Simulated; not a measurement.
Species: At. Configuration: [Xe] 4f14 5d8 6s2 6p5 7s2 (not the ground configuration).

All-electron calculation, Dirac Kohn-Sham, Wu-Cohen GGA, spin-unpolarised, spherical densities, point nucleus; open shells are shared between the two j in proportion to 2j + 1. Program: a radial shooting solver on a logarithmic mesh with Libxc functionals.

Energy parts (eV):
| part | energy |
|---|---|
| total | -623762.17 |
| kinetic | 736797.53 |
| electron-nucleus | -1585975.56 |
| Hartree | 236658.87 |
| exchange-correlation | -11243.01 |

Orbitals (lengths in bohr, moments of r in powers of bohr; r(90%) holds 90 % of the orbital's charge):
orbital,occ.,eigenvalue (eV),r(90%),small-component weight
1s1/2,2,-95772.57,0.0281,1.06e-01
2s1/2,2,-17363.74,0.100,2.47e-02
2p1/2,2,-16697.49,0.0872,2.48e-02
2p3/2,4,-14096.57,0.0995,2.15e-02
3s1/2,2,-4252.105,0.244,8.35e-03
3p1/2,2,-3950.793,0.235,8.30e-03
3p3/2,4,-3364.423,0.259,7.36e-03
3d3/2,4,-2874.672,0.233,7.25e-03
3d5/2,6,-2751.406,0.239,7.00e-03
4s1/2,2,-1017.541,0.520,2.93e-03
4p1/2,2,-885.4152,0.527,2.83e-03
4p3/2,4,-738.8837,0.576,2.46e-03
4d3/2,4,-524.9749,0.595,2.26e-03
4d5/2,6,-497.6556,0.610,2.17e-03
4f5/2,6,-218.8362,0.652,1.82e-03
4f7/2,8,-212.3281,0.661,1.78e-03
5s1/2,2,-205.8722,1.11,8.48e-04
5p1/2,2,-158.3072,1.18,7.62e-04
5p3/2,4,-127.7056,1.30,6.48e-04
5d3/2,3.2,-59.1867,1.57,4.72e-04
5d5/2,4.8,-54.9524,1.62,4.48e-04
6s1/2,2,-30.2100,2.59,1.85e-04
6p1/2,1.66667,-17.9572,3.02,1.39e-04
6p3/2,3.33333,-13.5679,3.40,1.11e-04
7s1/2,2,-3.1450,7.19,2.36e-05
6d3/2,0,-1.5343,6.84,3.16e-05
6d5/2,0,-1.3375,7.21,2.82e-05
7p1/2,0,-1.2719,9.58,1.35e-05
7p3/2,0,-0.9176,10.8,1.11e-05

The highest occupied level is 7s1/2 at -3.145 eV. The density falls to 0.001 e/bohr^3 at r = 5.66 bohr.

Timing: the calculation behind this took 0.24 s of wall time on one thread (processor not recorded).
